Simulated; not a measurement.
These are the eigenvalues of the occupied orbitals of an atom or ion with whole-number occupations (eV). Method: non-relativistic Kohn-Sham, TPSS, spin-polarised, spherical densities, point nucleus; meta-GGA in the generalised Kohn-Sham scheme; computed with a radial shooting solver on a logarithmic mesh with Libxc functionals.

1s down: -122922.9
1s up: -122922.9
2s up: -22477.67
2s down: -22476.81
2p up: -21839.57
2p down: -21838.92
3s up: -6502.213
3s down: -6501.899
3p up: -6185.391
3p down: -6185.073
3d up: -5596.757
3d down: -5596.160
4s up: -2352.529
4s down: -2352.177
4p up: -2200.798
4p down: -2200.330
4d up: -1918.040
4d down: -1917.317
4f up: -1524.882
4f down: -1524.066
5s up: -1122.033
5s down: -1117.668
5p up: -1054.370
5p down: -1050.013
5d up: -931.4711

Which element is it, and in what charge state? The configuration may be excited. Open shells, if any, are filled with parallel spins first.

Answer. Z = 101, mendelevium, charge +31: Md31+ in [Xe] 4f14 5d2. The list shows which subshells hold electrons but not how many an open one holds; the 1s level, -4517.3 hartree, gives Z - s = 95.1 by -(Z - s)^2/2, which with screening narrows Z to a few neighbours, and the depths of the outer levels then fix element, charge and occupations together.

Run time: the run behind this took 0.2 s (wall time) on one thread (processor not recorded).
